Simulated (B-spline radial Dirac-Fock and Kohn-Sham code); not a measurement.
**Cm³⁺: non-radiative channels of the M3 vacancy**

System: the Cm³⁺ ion, [Rn] 5f7, inside a Watson sphere of charge -3 and radius 2.2 Å (a model of the Madelung potential; inside it an electron's potential energy is raised by 19.6 eV).

Method: independent-particle radiative and Coulomb Auger rates from relativistic LDA hole-state orbitals, with Dirac-Fock energies. Computed with a radial finite-basis atomic code. Kinetic energies are configuration averages from the vacuum level; the two-hole energies are estimated from single-hole states.

| transition | kinetic energy (eV) | width (meV) | share (%) |
| --- | --- | --- | --- |
| M3-M4N6 | 69.44 | 126 | 1.1 |
| M3-M4N7 | 81.87 | 191 | 1.7 |
| M3-M5N6 | 282.0 | 2800 | 24.9 |
| M3-M5N7 | 298.6 | 3420 | 30.3 |
| M3-M4O3 | 338.3 | 143 | 1.3 |
| M3-M5O1 | 402.9 | 324 | 2.9 |
| M3-M5O2 | 478.5 | 349 | 3.1 |
| M3-M5O3 | 553.4 | 341 | 3.0 |
| M3-M5O4 | 667.5 | 116 | 1.0 |
| M3-M5O5 | 679.3 | 173 | 1.5 |
| M3-M5P1 | 749.3 | 64.6 | 0.6 |
| M3-M5O6 | 800.3 | 97.8 | 0.9 |
| M3-M5O7 | 801.9 | 111 | 1.0 |
| M3-N1N3 | 1892.3 | 86.7 | 0.8 |
| M3-N2N3 | 2070.2 | 112 | 1.0 |
| M3-N3N3 | 2366.7 | 137 | 1.2 |
| M3-N3N4 | 2655.7 | 209 | 1.9 |
| M3-N3N5 | 2712.7 | 268 | 2.4 |
| M3-N2N7 | 2806.7 | 72.6 | 0.6 |
| M3-N3N6 | 3090.6 | 208 | 1.8 |
| M3-N3N7 | 3105.7 | 237 | 2.1 |
| M3-N4N7 | 3393.2 | 67.2 | 0.6 |
| M3-N6N7 | 3828.1 | 250 | 2.2 |
| M3-N7N7 | 3843.3 | 99.7 | 0.9 |

Coster-Kronig rates are the weakest part of this model and often come out 1.5 to 2.5 times too large. The listed channels hold 89 % of the non-radiative rate. Summed by principal shells, of 11.3 eV in all: MMN 58.0 %, MNN 18.2 %, MMO 16.3 %, MNO 4.7 %, MMP 2.0 %, MNP 0.4 %.
